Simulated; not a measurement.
Input (FCI/STO-3G):

Input:
```yaml
crystal:
  periodic: [false, false, false]
  atoms:
    - {symbol: Si, position_ang: [-1.55689240, -0.01072249, 0.03241634]}
    - {symbol: Ge, position_ang: [0.73062527, 0.00503190, -0.01521248]}
    - {symbol: H, position_ang: [-2.28844008, 1.22713903, 0.33001745]}
    - {symbol: H, position_ang: [-2.28308120, -1.25862361, -0.23483298]}
    - {symbol: H, position_ang: [1.49677345, -1.27472892, -0.32310709]}
    - {symbol: H, position_ang: [1.49123289, 1.29530766, 0.26089327]}
basis:
  gaussian:
    orbitals: STO-3G
total_charge: 1
magnetization: {spin_polarized: true, initial_magnetization: 1}
correlation: {method: fci, electrons: outside_noble_gas}
```

Output:

```
Functional definition: HF
integrals: 0.01 GiB planned
453 factors; integrals over basis functions are off by at most 3.4e-8 eV
mean field: 0.10 GiB planned
mean field evaluation 1: about -63659.2895 eV, gradient 6.1e0 eV
mean field evaluation 2: about -63659.2883 eV, gradient 6.1e0 eV
mean field evaluation 4: about -63659.7064 eV, gradient 6.3e-1 eV
mean field evaluation 8: about -63659.7164 eV, gradient 4.0e-3 eV
mean field evaluation 16: about -63659.4675 eV, gradient 1.9e0 eV
mean field -63659.71636297 eV, -2339.4514262337 hartree, gradient 5.9e-6 eV, S^2 0.757773; 2 other end points of the search recorded, 0 dependent functions left out
19 core orbitals not correlated, not the lowest: weight in the atoms' cores, before any rotation towards them, 0.889 or more for the frozen orbitals, at most 0.104 for the correlated occupied ones
reference -63659.67692465 eV, -2339.4499769019 hartree; 6, 5 occupied and 6, 7 virtual orbitals, 453 factors
configuration interaction: 0.13 GiB planned
state -63662.48268007 eV, -2339.5530865120 hartree
Total energy: -63662.48268007 eV, -2339.5530865120 hartree
```
